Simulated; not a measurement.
Computed with an electronic-structure code on PBE0-D4/def2-TZVP structures; ΔE is electronic, products minus reactants. CBS: MP2 limit from def2 TZ/QZ plus the TZ coupled-cluster correction, frozen cores. Functionals use def2-TZVPP. B3LYP here is the variant with VWN-RPA as its local correlation; programs differ in this. HSE06 is defined as in plane-wave codes. Elements past krypton have def2 core potentials. For In, W outer-core shells are correlated without core-valence functions, which leaves a few kJ/mol of doubt a bond. Each species was taken in one conformer, which may not be the lowest.

Reaction (redistribution): `[OH][In]([SH])[SH]` + `C[N](C)[W]([CH3])(=[S])=[S]` → `[CH3][In]([SH])[SH]` + `C[N](C)[W]([OH])(=[S])=[S]`

```
             level  ΔE (kcal/mol)  difference from CCSD(T)/CBS
            PBE-D4          -14.9                         -2.8
         r2SCAN-D4          -15.3                         -3.2
            B97M-V          -14.7                         -2.6
          B3LYP-D4          -14.6                         -2.5
        r2SCANh-D4          -15.2                         -3.1
        r2SCAN0-D4          -15.0                         -2.9
           ωB97X-V          -14.3                         -2.2
              PBE0          -15.2                         -3.1
             B3LYP          -15.1                         -3.0
           r2SCAN0          -15.2                         -3.1
             HSE06          -15.2                         -3.1
             BHLYP          -14.8                         -2.7
         CAM-B3LYP          -15.2                         -3.1
           LC-ωPBE          -15.0                         -2.9
RPA@PBE/def2-TZVPP          -13.0                         -0.9
     MP2/CBS(def2)          -12.1                          0.0
       CCSD(T)/CBS          -12.1                            0
```

Largest T1 diagnostic among the species: 0.021, so the coupled-cluster value is less sure than usual.

Leaving LDA and LC-ωPBE aside and taking each functional with its dispersion term where it has one, the values, not all of them listed here, spread over 1.2 kcal/mol, from r2SCAN-D4 to PBE-QIDH. LDA lies −1.6 kcal/mol from PBE without D4. In def2-TZVPP, CCSD(T) changes the Hartree–Fock value by +0.7 kcal/mol (the triples alone add −0.3 kcal/mol) and MP2 changes it by +0.8 kcal/mol.

CCSD(T)/CBS has its own doubt, a few kJ/mol and more with outer-core shells, so smaller differences from it don't rank the levels.

Wall-clock times of runs on species here (7 to 16 atoms): PBE-D4/def2-TZVPP single point (4 runs), 2.5 to 3.8 s each on 2 to 4 threads, plus one NVIDIA H100 GPU for 2 of the runs; r2SCAN-D4/def2-TZVPP single point (4 runs), 4 to 6 s each on 2 to 4 threads, plus one NVIDIA H100 GPU for 2 of the runs; wB97X-V/def2-TZVPP single point (4 runs), 4.7 to 8.5 s each on 2 to 4 threads, plus one NVIDIA H100 GPU for 2 of the runs; PBE0-D4/def2-TZVP vibrational analysis (4 runs), 95 s to 3.3 min each on 2 to 4 threads, plus one NVIDIA H100 GPU for 2 of the runs. They ran on AMD EPYC 7R13 or Intel Xeon Platinum 8375C (where recorded). Some hosts and some GPUs were shared, so the times are rough. The program was a development build.
